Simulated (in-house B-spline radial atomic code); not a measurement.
Configurations of the polonium ion Po⁷⁺, with energies counted from [Xe] 4f14 5d9. All numbers are computed (Dirac-Hartree-Fock, average of configuration; Fermi nucleus of rms radius 5.5628 fm) with a B-spline radial code for spherical atoms, not measured. Energies include first-order Breit, QED and recoil terms.

Occupations are held fixed; configurations that lie above the ionisation limit could autoionise.

| configuration | E - E(ref) (eV) | highest orbital | its <r> (bohr) |
| --- | --- | --- | --- |
| [Xe] 4f14 5d8 6s1 | 30.084 | 6s1/2 | 1.735 |
| [Xe] 4f14 5d8 7p1 | 82.081 | 7p3/2 | 3.55 |
| [Xe] 4f14 5d8 6g1 | 103.58 | 6g7/2 | 5.302 |
| [Xe] 4f14 5d8 9g1 | 117.28 | 9g7/2 | 13.59 |
| [Kr] 4d10 4f14 5s2 5p5 5d9 7s1 | 160.6 | 7s1/2 | 3.112 |
| [Kr] 4d10 4f14 5s2 5p5 5d9 6f1 | 175.18 | 6f7/2 | 3.47 |
| [Kr] 4d10 4f14 5s2 5p5 5d9 5g1 | 178.77 | 5g7/2 | 3.306 |
| [Kr] 4d10 4f14 5s2 5p5 5d9 6g1 | 189.45 | 6g7/2 | 5.289 |
| [Kr] 4d10 4f14 5s2 5p5 5d9 8g1 | 200.24 | 8g7/2 | 10.43 |
| [Xe] 4f13 5d9 9g1 | 271.52 | 9g7/2 | 13.57 |

(1) Order these further configurations by energy, lowest first.
A. [Xe] 4f13 5d9 5g1
B. [Xe] 4f14 5d8 7f1
C. [Xe] 4f14 5d8 7s1
D. [Xe] 4f13 5d9 6p1
E. [Xe] 4f13 5d9 6g1

(2) How far above the reference does [Xe] 4f14 5d8 8g1 lie?

(3) How far above the reference does [Xe] 4f13 5d9 9s1 lie?

(4) How far above the reference does [Kr] 4d10 4f14 5s2 5p5 5d9 8s1 lie?

## Answers

(1) C (74.831 eV), B (101.91 eV), D (201.23 eV), A (247.14 eV), E (257.81 eV).

(2) 114.35 eV; its least bound orbital is 8g7/2 with <r> = 10.45 bohr.

(3) 258.72 eV; its least bound orbital is 9s1/2 with <r> = 6.91 bohr.

(4) 180.03 eV; its least bound orbital is 8s1/2 with <r> = 4.835 bohr.

Time and hardware: 21 timed runs behind this took 1 to 1.7 s of wall time each (median 1.4 s), on one thread (processor not recorded).
